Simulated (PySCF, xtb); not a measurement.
Si(F)2(Me)2 (C2H6F2Si), SMILES C[Si](F)(F)C.

Harmonic wavenumbers (cm⁻¹) from GFN2-xTB run with xtb at its own minimum, in rising order: 70, 82, 157, 160, 203, 250, 251, 658, 780, 797, 803, 805, 856, 889, 894, 1382, 1384, 1468, 1471, 1472, 1474, 3034, 3038, 3046, 3049, 3051, 3052.

Task: What does PBE-D3(BJ)/def2-SVP (PySCF) give at its own minimum? (Estimate from the structure and the level; the computed values follow.)

Result: 123, 138, 184, 195, 235, 301, 307, 623, 673, 719, 762, 777, 803, 890, 935, 1229, 1230, 1372, 1375, 1383, 1385, 2982, 2983, 3081, 3083, 3087, 3087. Paired by order, the mean absolute difference is 60 cm⁻¹ and the zero-point energies are 49.4 and 48.5 kcal/mol.
